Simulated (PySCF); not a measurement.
Si(I)2(Me)(OH) (CH₄I₂OSi), SMILES C[Si](O)(I)I.

Geometry: B3LYP-D3(BJ)/def2-SVP. This is a generated structure with no PubChem entry under its InChIKey; it may be hypothetical. The def2 effective core potentials stand for the cores of I; spin–orbit coupling is left out. Other conformers were not sampled.

Two levels are set side by side: TDDFT-PBE/def2-SVPD (PySCF) and TDDFT-M06-2X/def2-SVPD (PySCF). Vertical, same geometry. The lowest singlet is HOMO→LUMO 94 % with PBE and HOMO→LUMO 91 % with the other functional; states are paired by order. Differences are taken from unrounded values.

```tsv
quantity	TDDFT-PBE
lowest singlet excitation (eV)	4.44
lowest triplet excitation (TDA) (eV)	4.05
first bright state (f over 0.05) (eV)	6.04
its oscillator strength	0.06
```

Question: These are the TDDFT-PBE values. What does TDDFT-M06-2X give? (Estimate from the structure and the level; the computed values follow.)

Answer: 
```json
[
 {"quantity": "lowest singlet excitation (eV)", "TDDFT-M06-2X": "5.06", "TDDFT-PBE minus TDDFT-M06-2X": "-0.62"},
 {"quantity": "lowest triplet excitation (TDA) (eV)", "TDDFT-M06-2X": "4.66", "TDDFT-PBE minus TDDFT-M06-2X": "-0.62"},
 {"quantity": "first bright state (f over 0.05) (eV)", "TDDFT-M06-2X": "6.77", "TDDFT-PBE minus TDDFT-M06-2X": "-0.74"},
 {"quantity": "its oscillator strength", "TDDFT-M06-2X": "0.07", "TDDFT-PBE minus TDDFT-M06-2X": "-0.01"}
]
```

A lower first singlet is the usual sign of a functional without exact exchange. Differences between two approximate levels are no errors against the true value.

Rough cost on one machine, each run with all the roots and properties that it gave: TDDFT-M06-2X against TDDFT-PBE about 10 times.
